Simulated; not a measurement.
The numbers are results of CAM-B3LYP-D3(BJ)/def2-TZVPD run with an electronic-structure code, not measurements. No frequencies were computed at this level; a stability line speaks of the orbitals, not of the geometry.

Input:
```yaml
crystal:
  periodic: [false, false, false]
  atoms:
    - { symbol: O, position_ang: [-1.194966, 0.770771, -0.093561] }
    - { symbol: Si, position_ang: [-0.261303, -0.55143, -0.077952] }
    - { symbol: S, position_ang: [1.762379, -0.039342, 0.4677] }
    - { symbol: H, position_ang: [-1.26652, 1.374236, 0.642295] }
    - { symbol: H, position_ang: [-0.30959, -0.974802, -1.461769] }
    - { symbol: H, position_ang: [-0.63592, -1.518174, 0.937679] }
    - { symbol: H, position_ang: [1.905919, 0.93874, -0.414393] }
basis:
  gaussian: { orbitals: def2-tzvpd }
hamiltonian:
  xc: cam_b3lyp
  dispersion: d3bj
relax:
  max_steps: 150
```

Output:

```
WARN dft: RAYON_NUM_THREADS=2 ignored (pool sized by the plan → 2); use --threads N
Functional definition: CAM-B3LYP
968 factors; their error is unknown
408 factors; integrals over basis functions are off by at most 4.4e-6 eV
mean field evaluation 1: about -20824.2472 eV, gradient 5.2e1 eV
mean field evaluation 2: about -20820.2565 eV, gradient 7.2e1 eV
mean field evaluation 4: about -20828.5736 eV, gradient 1.9e0 eV
mean field evaluation 8: about -20828.5802 eV, gradient 7.1e-2 eV
mean field evaluation 16: about -20828.6052 eV, gradient 2.9e-5 eV
mean field -20828.60519057 eV, -765.4371226179 hartree, gradient 2.9e-5 eV, S^2 0.000000; 0 other end points of the search recorded, 0 dependent functions left out
reference -20828.60532866 eV, -765.4371276926 hartree; 21, 21 occupied and 144, 144 virtual orbitals, 968 factors
relax step   1: F+E_penalty+E_count = -20828.71951752 eV  Δ(F+E_penalty+E_count) = +0.000e0 eV  max|allowed force component| = 9.703e-1 eV/Å  Δτ_max = 0.0000 Å  (30 SCF iters, accepted)
these checks for a lower state are left out or cut short: starts, cluster_reference, orbital_swaps, neighbouring_geometries, increment
968 factors; their error is unknown
408 factors; integrals over basis functions are off by at most 4.4e-6 eV
mean field -20828.64476083 eV, -765.4385767980 hartree, gradient 1.0e-5 eV, S^2 0.000000; 0 other end points of the search recorded, 0 dependent functions left out
reference -20828.64489913 eV, -765.4385818803 hartree; 21, 21 occupied and 144, 144 virtual orbitals, 968 factors
relax step   2: F+E_penalty+E_count = -20828.75821520 eV  Δ(F+E_penalty+E_count) = -3.870e-2 eV  max|allowed force component| = 7.263e-1 eV/Å  Δτ_max = 0.1981 Å  (34 SCF iters, accepted)
these checks for a lower state are left out or cut short: starts, cluster_reference, orbital_swaps, neighbouring_geometries, increment
968 factors; their error is unknown
408 factors; integrals over basis functions are off by at most 4.5e-6 eV
mean field -20828.66487070 eV, -765.4393158222 hartree, gradient 1.3e-5 eV, S^2 0.000000; 0 other end points of the search recorded, 0 dependent functions left out
reference -20828.66500914 eV, -765.4393209096 hartree; 21, 21 occupied and 144, 144 virtual orbitals, 968 factors
relax step   3: F+E_penalty+E_count = -20828.77840356 eV  Δ(F+E_penalty+E_count) = -2.019e-2 eV  max|allowed force component| = 2.226e-1 eV/Å  Δτ_max = 0.0654 Å  (34 SCF iters, accepted)
these checks for a lower state are left out or cut short: starts, cluster_reference, orbital_swaps, neighbouring_geometries, increment
968 factors; their error is unknown
408 factors; integrals over basis functions are off by at most 4.2e-6 eV
mean field evaluation 32: about -20828.6177 eV, gradient 3.4e0 eV
mean field -20828.67005045 eV, -765.4395061743 hartree, gradient 1.4e-5 eV, S^2 0.000000; 0 other end points of the search recorded, 0 dependent functions left out
reference -20828.67018869 eV, -765.4395112545 hartree; 21, 21 occupied and 144, 144 virtual orbitals, 968 factors
relax step   4: F+E_penalty+E_count = -20828.78385190 eV  Δ(F+E_penalty+E_count) = -5.448e-3 eV  max|allowed force component| = 1.655e-1 eV/Å  Δτ_max = 0.0576 Å  (32 SCF iters, accepted)
these checks for a lower state are left out or cut short: starts, cluster_reference, orbital_swaps, neighbouring_geometries, increment
968 factors; their error is unknown
408 factors; integrals over basis functions are off by at most 4.3e-6 eV
mean field -20828.67198619 eV, -765.4395773116 hartree, gradient 1.1e-5 eV, S^2 0.000000; 0 other end points of the search recorded, 0 dependent functions left out
reference -20828.67212438 eV, -765.4395823898 hartree; 21, 21 occupied and 144, 144 virtual orbitals, 968 factors
relax step   5: F+E_penalty+E_count = -20828.78580002 eV  Δ(F+E_penalty+E_count) = -1.948e-3 eV  max|allowed force component| = 9.645e-2 eV/Å  Δτ_max = 0.0253 Å  (34 SCF iters, accepted)
these checks for a lower state are left out or cut short: starts, cluster_reference, orbital_swaps, neighbouring_geometries, increment
968 factors; their error is unknown
408 factors; integrals over basis functions are off by at most 4.3e-6 eV
mean field -20828.67260045 eV, -765.4395998852 hartree, gradient 1.1e-5 eV, S^2 0.000000; 0 other end points of the search recorded, 0 dependent functions left out
reference -20828.67273860 eV, -765.4396049621 hartree; 21, 21 occupied and 144, 144 virtual orbitals, 968 factors
relax step   6: F+E_penalty+E_count = -20828.78645623 eV  Δ(F+E_penalty+E_count) = -6.562e-4 eV  max|allowed force component| = 2.864e-2 eV/Å  Δτ_max = 0.0167 Å  (33 SCF iters, accepted)
these checks for a lower state are left out or cut short: starts, cluster_reference, orbital_swaps, neighbouring_geometries, increment
968 factors; their error is unknown
408 factors; integrals over basis functions are off by at most 4.2e-6 eV
mean field -20828.67250385 eV, -765.4395963350 hartree, gradient 1.1e-5 eV, S^2 0.000000; 0 other end points of the search recorded, 0 dependent functions left out
reference -20828.67264198 eV, -765.4396014115 hartree; 21, 21 occupied and 144, 144 virtual orbitals, 968 factors
relax step   7: F+E_penalty+E_count = -20828.78643307 eV  Δ(F+E_penalty+E_count) = +2.316e-5 eV  max|allowed force component| = 4.635e-2 eV/Å  Δτ_max = 0.0238 Å  (34 SCF iters, rejected (line search))
these checks for a lower state are left out or cut short: starts, cluster_reference, orbital_swaps, neighbouring_geometries, increment
968 factors; their error is unknown
408 factors; integrals over basis functions are off by at most 4.3e-6 eV
mean field evaluation 64: about -20828.6727 eV, gradient 2.9e-3 eV
mean field -20828.67266167 eV, -765.4396021349 hartree, gradient 1.1e-5 eV, S^2 0.000000; 0 other end points of the search recorded, 0 dependent functions left out
reference -20828.67279981 eV, -765.4396072115 hartree; 21, 21 occupied and 144, 144 virtual orbitals, 968 factors
relax step   8: F+E_penalty+E_count = -20828.78656515 eV  Δ(F+E_penalty+E_count) = -1.089e-4 eV  max|allowed force component| = 4.207e-3 eV/Å  Δτ_max = 0.0117 Å  (33 SCF iters, accepted)
968 factors; their error is unknown
408 factors; integrals over basis functions are off by at most 4.3e-6 eV
mean field -20828.67266167 eV, -765.4396021349 hartree, gradient 5.2e-5 eV, S^2 0.000000; 1 other end points of the search recorded, 0 dependent functions left out
reference -20828.67279981 eV, -765.4396072115 hartree; 21, 21 occupied and 144, 144 virtual orbitals, 968 factors
Total energy: -20828.78670329 eV, -765.4437930871 hartree
Atom 0 at    -1.265458     0.795758    -0.079443 Å, force     0.003190    -0.002482     0.004208 eV/Å
Atom 1 at    -0.238870    -0.482605    -0.077552 Å, force    -0.004162     0.002998    -0.002733 eV/Å
Atom 2 at     1.741052     0.025225     0.533376 Å, force     0.000027    -0.001131     0.002438 eV/Å
Atom 3 at    -1.330611     1.344681     0.705226 Å, force     0.000729    -0.001420    -0.003710 eV/Å
Atom 4 at    -0.266009    -0.982579    -1.459658 Å, force    -0.000540    -0.000141     0.003144 eV/Å
Atom 5 at    -0.636005    -1.520400     0.894153 Å, force    -0.000162    -0.000126    -0.001434 eV/Å
Atom 6 at     1.995900     0.819919    -0.516102 Å, force     0.000918     0.002302    -0.001912 eV/Å
Dipole moment:    -0.059410     0.121732     0.072949 e Å
```

Cost: about 70 core-seconds (a rough figure).
